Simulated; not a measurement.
Harmonic frequencies (cm⁻¹) at PBE0-D4/def2-TZVP from the program: 51, 106, 173, 320, 399, 478, 530, 554, 580, 611, 628, 669, 930, 944, 949, 1004, 1015, 1258, 1471, 2184, 2238, 2258, 3869, 3914.

Each molecule was computed in one conformer, which needn't be the lowest.

Task: Which molecule is it?
A. `F[Si](F)(F)S[Si](F)(F)F`
B. `[SiH3][S][GeH3]`
C. `C=CS[SiH3]`
D. `OB(O)S[SiH3]`

Result: D.

Wall-clock times of runs on species here: PBE0-D4/def2-TZVP vibrational analysis (4 runs), 65 s to 3.6 min each. They ran on 2 to 4 threads of Arm Neoverse V1 (where recorded), plus one NVIDIA H100 GPU for one of the runs. Some shared hosts and GPUs; development build.
